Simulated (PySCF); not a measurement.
Compound: Cu(py)F, C5H5CuFN (singlet state).
Bonds: Cu1–N2, Cu1–F13, N2–C3, N2–C7, C3–C4, C4–C5, C5–C6, C6–C7. Hydrogens: H8 on C3; H9 on C4; H10 on C5; H11 on C6; H12 on C7.

NICS = −σ at a ghost point: NICS(0) at the centroid of the ring atoms, NICS(1) 1 Å to either side along the normal of their mean plane, zz for the tensor component along that normal. Level: GIAO B3LYP/pcSseg-1 (pcSseg-2 on Cu) (PySCF, non-relativistic, gas phase) on the PBE0-D3(BJ)/def2-SVP geometry, one conformer.

Ring bond lengths (Å): N2–C3 1.344, C3–C4 1.389, C4–C5 1.393, C5–C6 1.393, C6–C7 1.389, C7–N2 1.343.

Task: What do the NICS probes read (ppm)?

Result: 
```json
{"ring": "N2–C3–C4–C5–C6–C7", "type": "6-membered ring with N", "NICS(0)": "-6.9", "NICS(1), two faces": "-10.2 / -10.2", "NICS(1)zz, two faces": "-25.7 / -25.7", "rms pucker (Å)": "0.00", "centre to ring atoms, mean (Å)": "1.37"}
```

Task: What can be read from them?

Result: 
- N2–C3–C4–C5–C6–C7: mean NICS(1)zz -25.7 ppm, shielded.

Task: At the first NICS(1) probe listed for ring N2–C3–C4–C5–C6–C7, 1 Å off the ring, how large is the induced field along the normal in 9.4 T applied along it?

Result: NICSzz × B0 = -25.7 ppm × 9.4 T = -242 μT, against the applied field.

Task: How shielded are the nuclei of the rings and their hydrogens (means over atoms taken as equivalent)?

Result: 
```json
{"atoms": "N2", "environment": "nitrogen bonded to 2 C and Cu", "σ isotropic (ppm)": "-26.2", "principal values of the symmetric part, first atom (ppm)": "-184.5, -163.7, 269.6"}
{"atoms": "C3 (×2)", "environment": "carbon bonded to C, N and H", "σ isotropic (ppm)": "22.5", "principal values of the symmetric part, first atom (ppm)": "-82.9, 17.4, 133.0"}
{"atoms": "C4 (×2)", "environment": "carbon bonded to 2 C and H", "σ isotropic (ppm)": "47.7", "principal values of the symmetric part, first atom (ppm)": "-69.4, 42.4, 170.1"}
{"atoms": "C5", "environment": "carbon bonded to 2 C and H", "σ isotropic (ppm)": "35.1", "principal values of the symmetric part, first atom (ppm)": "-80.2, 10.8, 174.6"}
{"atoms": "H8 (×2)", "environment": "hydrogen on carbon", "σ isotropic (ppm)": "22.69", "principal values of the symmetric part, first atom (ppm)": "17.5, 21.8, 28.8"}
{"atoms": "H9 (×2)", "environment": "hydrogen on carbon", "σ isotropic (ppm)": "24.06", "principal values of the symmetric part, first atom (ppm)": "21.3, 23.8, 27.1"}
{"atoms": "H10", "environment": "hydrogen on carbon", "σ isotropic (ppm)": "23.64", "principal values of the symmetric part, first atom (ppm)": "20.8, 23.6, 26.5"}
```

Task: How do the values depend on the level or the medium?

Result: 
```csv
level,"NICS(0), N2–C3–C4–C5–C6–C7","mean NICS(1)zz, N2–C3–C4–C5–C6–C7"
"B3LYP/pcSseg-1 (pcSseg-2 on Cu), gas",-6.9,-25.7
"PBE/pcSseg-1 (pcSseg-2 on Cu), gas",-5.2,-21.9
"PBE0/pcSseg-1 (pcSseg-2 on Cu), gas",-7.0,-26.2
```

The geometry is the same throughout.

Wall time of the runs with 13 atoms in the input: B3LYP/pcSseg-1 Cu:pcSseg-2 NMR shielding, 65 s; PBE0/pcSseg-1 Cu:pcSseg-2 NMR shielding, 96 s; PBE/pcSseg-1 Cu:pcSseg-2 NMR shielding, 1.9 min. They ran on one thread of Intel Xeon at 2.7 GHz. The times give a sense of scale, and aren't a controlled comparison. The machines were shared with other jobs.
